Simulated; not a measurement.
Reactions of `COC(=O)CCO`.

Gas-phase electronic energies from the program, PBE0-D4/def2-TZVP geometries. CCSD(T)/CBS adds triple-zeta CCSD(T) − MP2 to the extrapolated MP2 energy (def2 sets, frozen cores). This one scheme is used for every species, atoms too. Functionals use def2-TZVPP. Open shells (•) are unrestricted, without spin–orbit coupling. Spin–orbit coupling would lower the free atoms: a little for C, O. One conformer a species, not always the lowest.

```json
{"reaction": "`COC(=O)CCO` + `CCCCCC` → `CCCCCCCCO` + `COC=O`", "CCSD(T)/CBS(def2) (kJ/mol)": "46"}
{"reaction": "`COC(=O)CCO` + `C#N` → `COC(=O)CC#N` + CH₃OH", "CCSD(T)/CBS(def2) (kJ/mol)": "?"}
{"reaction": "`COC(=O)CCO` + H₂O → `COC(=O)O` + `CCO`", "CCSD(T)/CBS(def2) (kJ/mol)": "6"}
{"reaction": "`COC(=O)CCO` + CH₄ → `CCCC(=O)OC` + H₂O", "CCSD(T)/CBS(def2) (kJ/mol)": "-31"}
{"reaction": "`COC(=O)CCO` → `COCOC(C)=O`", "CCSD(T)/CBS(def2) (kJ/mol)": "29"}
{"reaction": "`COC(=O)CCO` → 4 C• + 8 H• + 3 O•", "CCSD(T)/CBS(def2) (kJ/mol)": "6199"}
{"reaction": "`COC(=O)CCO` + H₂ → `COC(C)=O` + CH₃OH", "CCSD(T)/CBS(def2) (kJ/mol)": "?"}
{"reaction": "`COC(=O)CCO` + `N#CO` → `N#COCO` + `COC(C)=O`", "CCSD(T)/CBS(def2) (kJ/mol)": "25"}
{"reaction": "`COC(=O)CCO` + `OBO` → `OCB(O)O` + `COC(C)=O`", "CCSD(T)/CBS(def2) (kJ/mol)": "?"}
{"reaction": "`COC(=O)CCO` + H₂ → `CCC(=O)OC` + H₂O", "CCSD(T)/CBS(def2) (kJ/mol)": "-99"}
```

Fill in the missing values. (An estimate is asked.)

The calculation gave: `COC(=O)CCO` + `C#N` → `COC(=O)CC#N` + CH₃OH: +12.3 kJ/mol; `COC(=O)CCO` + H₂ → `COC(C)=O` + CH₃OH: -36.4 kJ/mol; `COC(=O)CCO` + `OBO` → `OCB(O)O` + `COC(C)=O`: -28.2 kJ/mol.

Largest T1 diagnostic: 0.015, for `COC=O`.

Wall times of runs on species here (2 to 27 atoms): PBE0-D4/def2-TZVPP single point (20 runs), 0.05 to 11 s each on 2 to 4 threads, plus one NVIDIA H100 GPU for 6 of the runs; PBE0-D4/def2-TZVP vibrational analysis (13 runs), 0.15 s to 2.5 min each on 2 to 4 threads, plus one NVIDIA H100 GPU for 2 of the runs. They ran on various AMD EPYC, Arm Neoverse and Intel Xeon processors (where recorded). Some hosts and some GPUs were shared, and the program was a development build.
